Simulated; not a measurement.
No80+, 22 electrons, occupied as [Ne] 3s2 3p5.5 3d4 4s0.5 (fractional occupations, a model configuration).

Calculated with a radial shooting solver on a logarithmic mesh with Libxc functionals: scalar-relativistic Kohn-Sham, PBE, spin-unpolarised, spherical densities, point nucleus.

Energy parts (eV):
| part | energy |
|---|---|
| total | -784550.92 |
| kinetic | 1021458.24 |
| electron-nucleus | -1876814.38 |
| Hartree | 79197.22 |
| exchange-correlation | -8391.99 |

Orbitals (lengths in bohr, moments of r in powers of bohr; <r^-3> diverges for s and p1/2; r(max) is where P^2 peaks):
orbital  occ.  eigenvalue (eV)  <1/r>    r(max)      <r>  <r^-3>
1s          2        -157384.8  151.4  0.006595  0.01157       -
2s          2        -36054.16  35.87   0.04062  0.04833       -
2p          6        -29998.27  27.78   0.03599  0.04658   75810
3s          2        -13726.75  13.60    0.1136   0.1211       -
3p        5.5        -12027.58  11.38    0.1181   0.1259   21350
3d          4        -10959.84  10.41   0.09579   0.1136    2175
4s        0.5        -7058.998  6.854    0.2333   0.2330       -

The highest occupied level is 4s at -7059.0 eV. Summed over all electrons, <r^2> = 0.2470 bohr^2, which gives a Langevin (diamagnetic) susceptibility term of -0.196 x 10^-6 cm^3/mol.

The run behind this took 0.09 s (wall time) on one thread (processor not recorded).
